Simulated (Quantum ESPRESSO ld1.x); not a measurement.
Results of a calculation; reference values are marked as such.
The run below uses ld1.x (Quantum ESPRESSO 7.5).

```
 &input
    zed=87.0,
    iswitch=1,
    rel=0,
    dft='SLA-VWN',
    config='[Rn] 7s1',
    prefix='ld1',
    max_out_wfc=37,
    file_charge='ld1.rho',
 /
```

Command: `OMP_NUM_THREADS=1 ld1.x < ld1.in > ld1.out`

It prints (banner and zero overlaps left out):

```
     Program LD1 v.7.5 starts

     --------------------------- All-electron run ----------------------------

     atomic number is 87.00
     dft =SLA-VWN   lsd =0 sic =0 latt =0  beta=0.20 tr2=1.0E-14
     Exchange-correlation= SLA-VWN
                           (   1   2   0   0   0   0   0)
     mesh =2009 r(mesh) =  99.29467 a.u. xmin = -7.00 dx = 0.00800
     1 Ry =  13.60569312 eV

     n l     nl                  e(Ry)          e(Ha)          e(eV)
     1 0     1S 1( 2.00)     -6566.5268     -3283.2634    -89342.1485
     2 0     2S 1( 2.00)     -1123.4609      -561.7305    -15285.4643
     2 1     2P 1( 6.00)     -1084.8285      -542.4142    -14759.8434
     3 0     3S 1( 2.00)      -275.9193      -137.9596     -3754.0728
     3 1     3P 1( 6.00)      -257.2143      -128.6071     -3499.5784
     4 0     4S 1( 2.00)       -65.7220       -32.8610      -894.1937
     4 1     4P 1( 6.00)       -57.2963       -28.6481      -779.5554
     3 2     3D 1(10.00)      -222.1704      -111.0852     -3022.7829
     5 0     5S 1( 2.00)       -13.0190        -6.5095      -177.1330
     5 1     5P 1( 6.00)        -9.9466        -4.9733      -135.3299
     4 2     4D 1(10.00)       -41.6249       -20.8125      -566.3359
     6 0     6S 1( 2.00)        -1.6837        -0.8418       -22.9079
     5 2     5D 1(10.00)        -4.7220        -2.3610       -64.2458
     4 3     4F 1(14.00)       -20.1013       -10.0506      -273.4921
     6 1     6P 1( 6.00)        -0.9324        -0.4662       -12.6859
     7 0     7S 1( 1.00)        -0.1524        -0.0762        -2.0729

     final scf error:  4.3E-15 reached in  46 iterations

     Etot =  -44940.639315 Ry,  -22470.319658 Ha, -611448.547272 eV

     Ekin =   44927.147624 Ry,   22463.573812 Ha,  611264.983458 eV
     Encl = -106764.851631 Ry,  -53382.425816 Ha,-1452609.807617 eV
     Eh   =   17674.607879 Ry,    8837.303940 Ha,  240475.290876 eV
     Exc  =    -777.543187 Ry,    -388.771593 Ha,  -10579.013989 eV
```

Run on one thread of a shared host, so times are rough (Intel(R) Xeon(R) Processor @ 2.60GHz): 0.53 s of CPU time, 1.4 s wall, 46 iterations on 2009 mesh points.
